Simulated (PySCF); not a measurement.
**A series of derivatives of C#C[SiH](F)C#CC**

Parent skeleton `[CH:1]#[C:2][SiH:3]([F:4])[C:5]#[C:6][CH3:7]`; one hydrogen on atom 3 is replaced by X. Hydrogens on one atom are averaged.

No solvent, rapidly exchanging positions averaged, a single conformation, no relativistic terms. Shielding tensors at PBE0/pcSseg-1 (GIAO); GFN2-xTB geometry; PySCF.

Chemical shifts δ = σref − σ; $^{13}$C and $^{29}$Si and $^{1}$H against TMS; $^{19}$F against CFCl3, all at this level.

Task: Give δ (ppm) for X = OSiH3, allyl, F, iPr, OC2H5, ethynyl, OCHO, NH2, propynyl.

Result: 
| X | SMILES | C1 | C2 | Si3 | F4 | C5 | C6 | C7 | H(C1) | H(C7) |
| --- | --- | --- | --- | --- | --- | --- | --- | --- | --- | --- |
| OSiH3 | C#C[Si@](F)(C#CC)O[SiH3] | 97.6 | 87.2 | -83.3 | -135.6 | 83.4 | 108.5 | 5.4 | 1.73 | 2.07 |
| allyl | C#C[Si@](F)(C#CC)CC=C | 101.7 | 87.0 | -37.5 | -167.7 | 83.8 | 112.9 | 5.6 | 1.87 | 2.11 |
| F | C#C[Si](F)(F)C#CC | 100.0 | 84.6 | -72.6 | -139.4 | 80.5 | 111.8 | 5.4 | 1.82 | 2.12 |
| iPr | C#C[Si@](F)(C#CC)C(C)C | 101.2 | 88.1 | -29.8 | -176.4 | 82.0 | 113.1 | 5.7 | 1.89 | 2.11 |
| OC2H5 | C#C[Si@@](F)(C#CC)OCC | 96.7 | 87.5 | -77.4 | -138.9 | 81.8 | 109.5 | 5.5 | 1.61 | 2.07 |
| ethynyl | C#C[Si](F)(C#C)C#CC | 100.5 | 87.2 | -72.8 | -157.5 | 83.0 | 112.0 | 5.7 | 1.91 | 2.12 |
| OCHO | C#C[Si@@](F)(C#CC)OC=O | 101.4 | 84.8 | -72.4 | -155.2 | 80.7 | 113.4 | 5.5 | 1.93 | 2.13 |
| NH2 | C#C[Si@](N)(F)C#CC | 98.2 | 88.8 | -59.4 | -162.4 | 86.2 | 108.9 | 5.6 | 1.75 | 2.06 |
| propynyl | C#C[Si](F)(C#CC)C#CC | 99.4 | 88.0 | -72.9 | -156.3 | 84.1 | 110.6 | 5.7 | 1.84 | 2.09 |

Task: Which position responds most, and to which substituents?

Result: Si3: from -83.3 ppm with OSiH3 to -29.8 ppm with iPr.

Unscaled 19F shifts against computed CFCl3 carry errors that often reach 10 to 50 ppm.

Time and hardware: 9 timed runs behind this (PBE0/pcSseg-1 NMR shielding; inputs of 12 to 21 atoms) took 40 to 92 s of wall time each (median 57 s), on one thread of various Arm Neoverse processors. The hosts were shared with other jobs.
